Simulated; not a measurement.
Species: Xe VIII. Configuration: [Kr] 4d10 5s1. Calculated with a radial shooting solver on a logarithmic mesh with Libxc functionals: scalar-relativistic Kohn-Sham, B86b exchange with PBE correlation, spin-polarised, spherical densities, finite nucleus; open shells are filled with parallel spins first (spin-orbit coupling, left out, can overturn this in heavy ions); Fermi nuclear charge, rms radius 4.7859 fm.

Unscreened Slater integrals over Kohn-Sham orbitals (hartree). They are taken over the spin-up orbitals. Empty in this configuration: 5p.

\begin{tabular}{lr}
integral & value \\ \hline
F0(5s,5s) & 0.56140 \\
F0(5s,4d) & 0.67432 \\
G2(5s,4d) & 0.088022 \\
F0(5s,4p) & 0.68756 \\
G1(5s,4p) & 0.057571 \\
F0(5s,4s) & 0.69373 \\
G0(5s,4s) & 0.040159 \\
F0(5s,5p) & 0.53254 \\
G1(5s,5p) & 0.36236 \\
F0(4d,4d) & 1.0495 \\
F2(4d,4d) & 0.53523 \\
F4(4d,4d) & 0.35701 \\
F0(4d,4p) & 1.1091 \\
F2(4d,4p) & 0.56815 \\
G1(4d,4p) & 0.72321 \\
G3(4d,4p) & 0.45028 \\
F0(4d,4s) & 1.1384 \\
G2(4d,4s) & 0.55526 \\
F0(4d,5p) & 0.62204 \\
F2(4d,5p) & 0.20030 \\
G1(4d,5p) & 0.063360 \\
G3(4d,5p) & 0.061608 \\
F0(4p,4p) & 1.1810 \\
F2(4p,4p) & 0.62113 \\
F0(4p,4s) & 1.2166 \\
G1(4p,4s) & 0.82889 \\
F0(4p,5p) & 0.63305 \\
F2(4p,5p) & 0.18088 \\
G0(4p,5p) & 0.038166 \\
G2(4p,5p) & 0.049988 \\
F0(4s,4s) & 1.2563 \\
F0(4s,5p) & 0.63829 \\
G1(4s,5p) & 0.051460 \\
F0(5p,5p) & 0.50896 \\
F2(5p,5p) & 0.27829 \\
\end{tabular}

The calculation behind this needed 0.2 s of wall time on one thread (processor not recorded).
